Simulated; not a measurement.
`C[O][In]([Cl])[Br]` + `OCCCF` → `[OH][In]([Cl])[Br]` + `COCCCF`  (formal exchange of groups at the In–O bond)

Calculated with an electronic-structure code (gas phase, PBE0-D4/def2-TZVP geometries, no zero-point term in ΔE). CCSD(T)/CBS adds triple-zeta CCSD(T) − MP2 to the extrapolated MP2 energy (def2 sets, frozen cores). DFT in def2-TZVPP. B3LYP here is the variant with VWN-RPA as its local correlation; programs differ in this. def2 core potentials past Kr. For Br, In outer-core shells are correlated without core-valence functions, which leaves a few kJ/mol of doubt a bond. Scalar relativity is left out up to krypton. Each species was taken in one conformer, which may not be the lowest.

`C[O][In]([Cl])[Br]`:

Cartesian coordinates in Å:
```
C 1.029 -0.126 0.928
O 0.250 0.847 0.269
In -1.153 0.371 -1.012
Cl -2.421 2.039 -1.946
Br -1.472 -1.983 -1.590
H 2.078 0.187 0.900
H 0.724 -0.210 1.976
H 0.965 -1.124 0.477
```

`OCCCF`:

```xyz
12

O    -0.963    0.115   -1.955
C     0.084    0.100   -1.006
C    -0.533   -0.094    0.360
C     0.489   -0.171    1.462
F     1.188    1.024    1.562
H    -0.595    0.325   -2.815
H     0.650    1.039   -1.025
H     0.789   -0.720   -1.210
H    -1.113   -1.023    0.362
H    -1.233    0.722    0.563
H     1.224   -0.961    1.274
H     0.013   -0.355    2.429
```

`[OH][In]([Cl])[Br]`:

Cartesian coordinates in Å:
```
O -1.543 0.115 0.318
In 0.336 -0.225 -0.132
Cl 1.853 1.496 0.135
Br 1.031 -2.403 -0.947
H -1.676 1.017 0.626
```

`COCCCF`:

Cartesian coordinates in Å:
```
C -2.155 -0.094 0.909
O -1.059 0.338 0.153
C -0.151 -0.699 -0.117
C 0.992 -0.154 -0.940
C 1.763 0.916 -0.206
F 2.833 1.337 -0.977
H -2.722 -0.877 0.385
H -2.806 0.766 1.069
H -1.842 -0.490 1.885
H 0.223 -1.127 0.828
H -0.654 -1.512 -0.663
H 1.670 -0.975 -1.192
H 0.606 0.255 -1.878
H 2.165 0.532 0.739
H 1.135 1.784 0.004
```

```json
{"level": "PBE-D4", "ΔE (kcal/mol)": "-5.5", "difference from CCSD(T)/CBS": "-0.1"}
{"level": "PBE0-D4", "ΔE (kcal/mol)": "-5.7", "difference from CCSD(T)/CBS": "-0.3"}
{"level": "B3LYP-D4", "ΔE (kcal/mol)": "-5.5", "difference from CCSD(T)/CBS": "-0.1"}
{"level": "ωB97M-V", "ΔE (kcal/mol)": "-6.0", "difference from CCSD(T)/CBS": "-0.6"}
{"level": "B2PLYP", "ΔE (kcal/mol)": "-5.7", "difference from CCSD(T)/CBS": "-0.3"}
{"level": "PBE0", "ΔE (kcal/mol)": "-5.7", "difference from CCSD(T)/CBS": "-0.3"}
{"level": "HF/def2-TZVPP", "ΔE (kcal/mol)": "-5.7", "difference from CCSD(T)/CBS": "-0.3"}
{"level": "MP2/def2-TZVPP", "ΔE (kcal/mol)": "-6.1", "difference from CCSD(T)/CBS": "-0.7"}
{"level": "SCS-MP2/def2-TZVPP", "ΔE (kcal/mol)": "-5.9", "difference from CCSD(T)/CBS": "-0.5"}
{"level": "CCSD(T)/def2-TZVPP", "ΔE (kcal/mol)": "-5.7", "difference from CCSD(T)/CBS": "-0.3"}
{"level": "HF/def2-QZVPP", "ΔE (kcal/mol)": "-5.6", "difference from CCSD(T)/CBS": "-0.2"}
{"level": "MP2/def2-QZVPP", "ΔE (kcal/mol)": "-5.9", "difference from CCSD(T)/CBS": "-0.5"}
{"level": "SCS-MP2/def2-QZVPP", "ΔE (kcal/mol)": "-5.7", "difference from CCSD(T)/CBS": "-0.3"}
{"level": "HF/CBS(def2)", "ΔE (kcal/mol)": "-5.6", "difference from CCSD(T)/CBS": "-0.2"}
{"level": "MP2/CBS(def2)", "ΔE (kcal/mol)": "-5.8", "difference from CCSD(T)/CBS": "-0.4"}
{"level": "CCSD/CBS(def2)", "ΔE (kcal/mol)": "-5.4", "difference from CCSD(T)/CBS": "0.0"}
{"level": "CCSD(T)/CBS", "ΔE (kcal/mol)": "-5.4", "difference from CCSD(T)/CBS": "0"}
```

Largest T1 diagnostic among the species: 0.014.

CCSD(T)/CBS has its own doubt, a few kJ/mol and more with outer-core shells, so smaller differences from it don't rank the levels.

Wall times of runs on species here (5 to 15 atoms): PBE-D4/def2-TZVPP single point (4 runs), 1.8 to 4.2 s each on 2 to 8 threads; B3LYP-D4/def2-TZVPP single point (4 runs), 3.1 to 9.5 s each on 2 to 8 threads; B97M-V/def2-TZVPP single point (3 runs), 6 to 16 s each on 2 to 8 threads; MP2/def2-QZVPP single point (4 runs), 7 to 28 s each on 2 to 8 threads, plus one NVIDIA H100 GPU for one of the runs; PBE0-D4/def2-TZVP relaxation (4 runs), 18 to 32 s each on 2 to 8 threads, plus one NVIDIA H100 GPU for one of the runs; CCSD(T)/def2-TZVPP single point (4 runs), 9.5 s to 5 min each on 2 to 8 threads, plus one NVIDIA H100 GPU for one of the runs. They ran on various AMD EPYC and Arm Neoverse processors (where recorded). Some hosts and some GPUs were shared, and the program was a development build.
